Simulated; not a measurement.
Results of a calculation; reference values are marked as such.
All-electron atom: the dubnium ion Db4+ in [Hg] 5f14 6p4 6d1 6f2 (not the ground configuration). Code: a radial shooting solver on a logarithmic mesh with Libxc functionals. Model: Dirac Kohn-Sham, PBE, spin-unpolarised, spherical densities, finite nucleus; open shells are shared between the two j in proportion to 2j + 1; Fermi nuclear charge, rms radius 5.96 fm (estimated from 0.836 A^(1/3) + 0.57 fm).

Normalised radial functions P(r) = r R(r) (large component), r in bohr:

r            6d3/2    6d5/2
0.0009004   0.0001   0.0000
0.00124     0.0001   0.0000
0.001694    0.0002   0.0000
0.002333    0.0004   0.0001
0.003213    0.0007   0.0003
0.004389    0.0015   0.0007
0.006044    0.0031   0.0016
0.008258    0.0062   0.0037
0.01137     0.0127   0.0085
0.01554     0.0251   0.0182
0.02139     0.0483   0.0376
0.02946     0.0871   0.0722
0.04025     0.1400   0.1225
0.05543     0.1944   0.1799
0.07573     0.2058   0.2037
0.1043      0.1139   0.1330
0.1436     -0.0932  -0.0589
0.1962     -0.2729  -0.2518
0.2702     -0.1994  -0.2214
0.3691      0.1533   0.1021
0.5083      0.4279   0.4070
0.7         0.2088   0.2582
0.9564     -0.3576  -0.2727
1.317      -0.8106  -0.7565
1.799      -0.8274  -0.8328
2.478      -0.5104  -0.5489
3.385      -0.1917  -0.2209
4.662      -0.0354  -0.0443
6.42       -0.0026  -0.0036
8.77       -0.0001  -0.0001

6d3/2: eigenvalue -48.608 eV, 3 radial nodes at r = 0.126, 0.327, 0.793 bohr, <r> = 1.77 bohr, 90 % of the charge inside 2.57 bohr. 6d5/2: eigenvalue -46.233 eV, 3 radial nodes at r = 0.132, 0.340, 0.826 bohr, <r> = 1.85 bohr, 90 % of the charge inside 2.68 bohr.

Timing: the run behind this needed 0.29 s (wall time) on one thread of Arm Neoverse N1. The host was shared with other jobs.
